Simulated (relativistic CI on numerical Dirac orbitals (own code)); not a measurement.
**Radial parameters of Bh CV**

Computed by Dirac-Coulomb-Breit CI, KLI orbitals optimised for each configuration, QED by a radiative potential, unscaled Slater integrals (own radial code, finite nucleus).

Slater integrals F^k, G^k are unscaled and averaged over j, outside the closed core 1s2; ζ comes from projecting the Hamiltonian with its Breit term on Σ l·s of the shell.

- 2p: ζ(2p) = 4.8836e+07 cm⁻¹; <r>(2p) = 0.04075, <r^2>(2p) = 0.002082 (bohr units).
- 3p: ζ(3p) = 1.4609e+07 cm⁻¹; <r>(3p) = 0.1052, <r^2>(3p) = 0.01303 (bohr units).
- 3d: ζ(3d) = 1.953e+06 cm⁻¹; <r>(3d) = 0.09509, <r^2>(3d) = 0.01042 (bohr units).

Averages of the first 10 configurations, taken without configuration mixing, which lowers the lowest level and can move excited configurations by several eV; other configurations of the list can lie among them:

```json
{"Configuration": "2s", "Parity": "even", "States": "2", "Average energy above the lowest level (eV)": "0.4"}
{"Configuration": "2p", "Parity": "odd", "States": "6", "Average energy above the lowest level (eV)": "6382.5"}
{"Configuration": "3s", "Parity": "even", "States": "2", "Average energy above the lowest level (eV)": "28053.5"}
{"Configuration": "3p", "Parity": "odd", "States": "6", "Average energy above the lowest level (eV)": "29941.6"}
{"Configuration": "3d", "Parity": "even", "States": "10", "Average energy above the lowest level (eV)": "31217.1"}
{"Configuration": "4s", "Parity": "even", "States": "2", "Average energy above the lowest level (eV)": "37407.7"}
{"Configuration": "4p", "Parity": "odd", "States": "6", "Average energy above the lowest level (eV)": "38186.9"}
{"Configuration": "4d", "Parity": "even", "States": "10", "Average energy above the lowest level (eV)": "38720.4"}
{"Configuration": "4f", "Parity": "odd", "States": "14", "Average energy above the lowest level (eV)": "38892.4"}
{"Configuration": "5s", "Parity": "even", "States": "2", "Average energy above the lowest level (eV)": "41558.8"}
```

Time and hardware: the run behind this needed 0.69 s of wall time on one thread (processor not recorded).
